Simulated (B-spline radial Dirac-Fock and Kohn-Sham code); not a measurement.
These are calculated numbers from a radial atomic solver; the model is relaxed Dirac-Fock hole states (ΔSCF) with Breit and QED corrections and a finite nucleus. The model has no electron correlation.

Question: An atom or ion in its tabulated ground configuration has these computed binding energies (the last is its least bound level). Which is it?

```tsv
level	binding energy (eV)
1s	33004.3
2p1/2	5779.3
2p3/2	5505.8
3s	2027.4
3p1/2	1894.7
3p3/2	1836.5
3d	1625.8
```

Answer: Te²⁸⁺: Z = 52 with 24 electrons, [Ar] 3d6. The hydrogen-like estimate √(E/Ry) = 49.3 for the K level lies 2.7 below Z (screening lowers it, relativity raises it); the outermost level, at 1625.8 eV, fixes the charge.

Question: An atom or ion in its tabulated ground configuration has these computed binding energies (the last is its least bound level). Which is it?

```csv
level,binding energy (eV)
1s,12300.1
2p1/2,1795.6
2p3/2,1759.5
3s,573.1
3p1/2,509.2
3p3/2,502.6
3d,414.9
```

Answer: As¹³⁺: Z = 33 with 20 electrons, [Ar] 3d2. The hydrogen-like estimate √(E/Ry) = 30.1 for the K level lies 2.9 below Z; the outermost level, at 414.9 eV, fixes the charge.

Question: Identify the element and charge state from the binding energies below (tabulated ground configuration; the least bound level is included).

| level | binding energy (eV) |
| --- | --- |
| 3p3/2 | 6218.8 |
| 3d3/2 | 5505.4 |
| 4p3/2 | 1658.1 |
| 4f7/2 | 751.7 |
| 5s | 598.3 |
| 5f7/2 | 45.52 |
| 6d | 22.46 |

Answer: Db²⁺: Z = 105 with 103 electrons, [Rn] 5f14 6d2 7s1.
